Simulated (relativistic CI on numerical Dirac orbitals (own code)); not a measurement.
One change at a time: Rf54+

Base calculation: Dirac-Coulomb-Breit CI, orbitals from a KLI potential per configuration, model QED (radiative potential, 1s self-energy scaled to tabulated hydrogen-like ionisation energies), unscaled Slater integrals.

Configuration list (outside the closed core [Ar] 3d10): 4s2 4p6 4d10 4f4, 4s2 4p6 4d9 4f5, 4s2 4p6 4d10 4f3 5s, 4s2 4p5 4d10 4f5, 4s2 4p6 4d10 4f3 5p, 4s2 4p6 4d10 4f2 5s2, 4s 4p6 4d10 4f5, 4s2 4p6 4d9 4f4 5s, 4s2 4p6 4d10 4f2 5s 5p, 4s2 4p6 4d10 4f3 5d, 4s2 4p6 4d9 4f3 5s2, 4s2 4p6 4d10 4f2 5p2, 4s2 4p6 4d10 4f2 5s 5d, 4s2 4p6 4d10 4f3 5f, 4p6 4d10 4f6, 4s2 4p6 4d10 4f2 5p 5d, 4s2 4p6 4d10 4f3 5g, 4s2 4p6 4d10 4f3 6s, 4s2 4p5 4d10 4f3 5s2, 4s2 4p6 4d10 4f3 6d. Levels of other configurations are missing.

Variants: (1) valence Slater integrals scaled by 0.9; (2) only the first 3 configurations. Shifts of the energy above 4s2 4p6 4d10 4f4 3H_4, in cm⁻¹, for the lowest level and the first level of each name with at least 55 % of one term (blank where a level changes its place among those of its configuration and J or its character, or is not in the variant):

```csv
Level,Base,Δ(1),Δ(2)
4s2 4p6 4d10 4f4 3H_4,0,0,0
4s2 4p6 4d10 4f4 3P_0,178672,-17034,+3001
4s2 4p6 4d10 4f4 5I_5,196534,+3535,-512
4s2 4p6 4d10 4f4 5F_1,242867,-1080,+589
4s2 4p6 4d10 4f4 5D_1,364631,-12349,+2901
4s2 4p6 4d10 4f4 5I_6,424310,+3036,-486
4s2 4p6 4d10 4f4 5F_2,481373,-1889,+561
4s2 4p6 4d10 4f4 3P_1,495584,-3003,+1250
4s2 4p6 4d10 4f4 3M_9,499218,-4880,-703
4s2 4p6 4d10 4f4 3L_8,504007,-4784,-382
4s2 4p6 4d10 4f4 1N_10,550034,-9749,-86
4s2 4p6 4d10 4f4 5D_0,609704,-13612,+4186
4s2 4p6 4d10 4f4 3K_7,611565,-14937,+2925
```

At this charge energies of transitions that change n are usually good to better than 1 %, and those within a shell (Δn = 0) to a few per cent.

Ionisation energy from the two ground configurations alone: base 3139.67 eV.

LS names give the leading component of a level, which can be under half, so a name can repeat, a term be missing and a line seem to break the LS rules.

Time and hardware: 3 timed runs behind this took 3.5 to 16 s of wall time each, on one thread (processor not recorded).
